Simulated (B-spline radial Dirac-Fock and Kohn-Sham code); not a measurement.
**Electron momentum distribution of Fm⁴²⁺: Compton profiles**

System: the Fm⁴²⁺ ion, configuration 1s2 2s2 2p6 3s2 3p6 3d10 4s2 4p6 4d10 4f12.

The computed values come from an atomic code on a B-spline grid: the impulse approximation on configuration-average Dirac-Fock orbitals. pz is in atomic units of momentum; subshell profiles are per electron, for a selection of subshells; open shells are spread over both j values by their weights.

| pz | J total | J 3p3/2 | J 3d3/2 | J 3d5/2 | J 4f7/2 |
| --- | --- | --- | --- | --- | --- |
| 0 | 2.199 | 0.0339 | 0.0217 | 0.0226 | 0.0383 |
| 0.8 | 2.191 | 0.0339 | 0.0217 | 0.0226 | 0.0383 |
| 1 | 2.187 | 0.0339 | 0.0217 | 0.0226 | 0.0383 |
| 1.2 | 2.182 | 0.0339 | 0.0217 | 0.0226 | 0.0383 |
| 1.4 | 2.176 | 0.0339 | 0.0217 | 0.0226 | 0.0383 |
| 1.6 | 2.169 | 0.0339 | 0.0217 | 0.0226 | 0.0383 |
| 1.8 | 2.160 | 0.0339 | 0.0217 | 0.0226 | 0.0383 |
| 2 | 2.151 | 0.0339 | 0.0217 | 0.0226 | 0.0383 |
| 2.5 | 2.123 | 0.0339 | 0.0217 | 0.0226 | 0.0383 |
| 3 | 2.088 | 0.0338 | 0.0217 | 0.0226 | 0.0383 |
| 4 | 1.995 | 0.0334 | 0.0217 | 0.0226 | 0.0382 |
| 5 | 1.874 | 0.0328 | 0.0217 | 0.0226 | 0.0379 |
| 7 | 1.564 | 0.0304 | 0.0216 | 0.0224 | 0.0356 |
| 10 | 1.085 | 0.0240 | 0.0208 | 0.0215 | 0.0269 |
| 15 | 0.5819 | 0.0114 | 0.0173 | 0.0175 | 0.0110 |
| 20 | 0.3432 | 0.00409 | 0.0122 | 0.0118 | 0.00354 |
| 30 | 0.1432 | 0.00151 | 0.00428 | 0.00384 | 0.000349 |
| 40 | 0.07052 | 0.00135 | 0.00129 | 0.00107 | 4.19e-05 |
| 60 | 0.02370 | 0.000485 | 0.000133 | 9.46e-05 | 1.24e-06 |
| 100 | 0.005926 | 4.34e-05 | 4.01e-06 | 2.11e-06 | < 1e-6 |

J(0) = 2.199. The 4d5/2 subshell gives the largest part, 14 %.

Mean momentum ⟨p⟩ by subshell (a.u.): 1s1/2 132, 2s1/2 46.8, 2p1/2 60.3, 2p3/2 45.7, 3s1/2 22.9, 3p1/2 27.2, 3p3/2 22.8, 3d3/2 27.4, 3d5/2 26.2, 4s1/2 12.6, 4p1/2 14.2, 4p3/2 12.5, 4d3/2 14.2, 4d5/2 13.7, 4f5/2 15.3, 4f7/2 15.1.
